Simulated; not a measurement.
The numbers below are computed, except where a source is named.
The einsteinium ion Es65+, 34 electrons, occupied as [Ar] 3d10 4s2 4p4 (the NIST ground configuration). Code: a radial shooting solver on a logarithmic mesh with Libxc functionals. Model: Dirac Kohn-Sham, BLYP, spin-unpolarised, spherical densities, finite nucleus; open shells fill j = l - 1/2 first; Fermi nuclear charge, rms radius 5.85 fm (estimated from 0.836 A^(1/3) + 0.57 fm).

Unscreened Slater integrals over Kohn-Sham orbitals (eV). Large and small components are both included.

integral          value
F0(4p3/2,4p3/2)  87.358
F2(4p3/2,4p3/2)  44.758
F0(4p3/2,4p1/2)  91.517
G2(4p3/2,4p1/2)  43.219
F0(4p3/2,4s1/2)  90.591
G1(4p3/2,4s1/2)  58.368
F0(4p3/2,3d5/2)  110.53
F2(4p3/2,3d5/2)  32.742
G1(4p3/2,3d5/2)  10.377
G3(4p3/2,3d5/2)  10.641
F0(4p1/2,4p1/2)  96.759
F0(4p1/2,4s1/2)  95.530
G1(4p1/2,4s1/2)  62.439
F0(4p1/2,3d5/2)  119.87
G3(4p1/2,3d5/2)  12.538
F0(4s1/2,4s1/2)  94.466
F0(4s1/2,3d5/2)  117.20
G2(4s1/2,3d5/2)  11.878
F0(3d5/2,3d5/2)  196.91
F2(3d5/2,3d5/2)  101.44
F4(3d5/2,3d5/2)  65.533

Cost: the run behind this needed 0.07 s on one thread (processor not recorded).
